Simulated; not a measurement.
Consider the substitution at a C–Al bond: `N=[C](O)[Al]([NH2])[NH2]` + HCl → `N=C(O)Cl` + `[NH2][AlH][NH2]`.

Program: an electronic-structure code. Geometries: PBE0-D4/def2-TZVP. ΔE: electronic, gas phase. CBS: MP2 limit from def2 TZ/QZ plus the TZ coupled-cluster correction, frozen cores. This one scheme is used for every species. DFT in def2-TZVPP. HSE06 is defined as in plane-wave codes. One conformer a species, not always the lowest.

| level | ΔE (kJ/mol) |
| --- | --- |
| PBE-D4 | 33.2 |
| B97M-V | 24.3 |
| HSE06-D4 | 34.2 |
| ωB97M-V | 39.2 |
| r2SCAN | 31.2 |
| MP2/def2-SVP | 31.9 |
| MP2/def2-TZVPP | 40.8 |
| CCSD/def2-TZVPP | 45.7 |

Q: What does CCSD(T)/CBS give? (An estimate is asked.)

A: Computed: +45.4 kJ/mol. The listed levels differ from it by -12.2, -21.1, -11.2, -6.2, -14.2, -13.5, -4.6, 0.3 kJ/mol.

Largest T1 diagnostic among the species: 0.013.

In def2-TZVPP, CCSD(T) changes the Hartree–Fock value by +9.0 kJ/mol (the triples alone add −0.7 kJ/mol) and MP2 changes it by +4.7 kJ/mol. The D4 term adds +4.1 kJ/mol with B3LYP and +2.8 kJ/mol with PBE0; it sums over pairs of atoms, weighted by their polarisabilities, and B3LYP, whose exchange is more repulsive, gets the larger term. At CCSD(T), def2-SVP lies −9.4 kJ/mol from the extrapolated value and def2-TZVPP −0.4 kJ/mol.

B3LYP here is the variant with VWN-RPA as its local correlation; programs differ in this.

CCSD(T)/CBS has its own doubt, a few kJ/mol and more with outer-core shells, so smaller differences from it don't rank the levels.

Wall-clock times of runs on species here (2 to 12 atoms): CCSD(T)/def2-SVP single point (4 runs), 0.1 to 9.5 s each; PBE0-D4/def2-TZVPP single point (4 runs), 0.2 to 3.6 s each; PBE0-D4/def2-TZVP relaxation (4 runs), 0.65 to 35 s each; PBE0-D4/def2-TZVP vibrational analysis (4 runs), 1.5 s to 3.6 min each. They ran on 2 to 4 threads of Arm Neoverse V1 or Intel Xeon Platinum 8259CL (where recorded). Some hosts were shared, and the program was a development build.
